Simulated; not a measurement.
Dynamic dipole polarisability and lines of the actinium ion Ac2+, [Rn] 7s1. All-electron calculation, scalar-relativistic Kohn-Sham, LDA (Slater exchange, Perdew-Wang correlation), spin-polarised, spherical densities, finite nucleus; open shells are filled with parallel spins first (spin-orbit coupling, left out, can overturn this in heavy ions); Fermi nuclear charge, rms radius of each element as measured or else 0.836 A^(1/3) + 0.57 fm. Program: a radial shooting solver on a logarithmic mesh with Libxc functionals. Time-dependent linear response with the Hartree and adiabatic LDA kernel, continuum included through the Sternheimer equations, no spin-orbit coupling, so fine structure and intercombination lines are absent. Lines are the poles of the dipole polarisability below minus the highest occupied eigenvalue, found on a grid refined at the orbital gaps; the lowest seven at most are given, and weak or close lines can be missed. The first line takes the name of the lowest orbital gap if no other gap lies below it; otherwise a line is named after a gap within 0.6 % of it, if that gap stands alone.

photon energy (eV)  alpha (bohr^3)
0                            49.94
0.250                        50.06
1.751                        56.56
3.253                        88.19
4.754                       -855.7
6.255                       -37.99
7.756                       -10.85
9.257                       -1.399
10.759                       3.575
12.260                       7.173
13.761                       10.16

Lines (eV, oscillator strength): 4.649 (266.7 nm, 7s-7p), f = 1.16. Higher lines, where found, are left out when the end of the mesh affects them. Those listed give 79 % of the static polarisability (sum of f/w^2). Orbital energy gaps for comparison: 7s-7p 4.610 eV; 7s-8p 10.530 eV; 7s-9p 12.524 eV. At laser wavelengths: 1550 nm 51.17, 1064 nm 52.63, 780 nm 55.24, 532 nm 63.36, 355 nm 101.6, 193 nm -32.61 bohr^3.

The run behind this needed 7.5 s of wall time on one thread (processor not recorded).
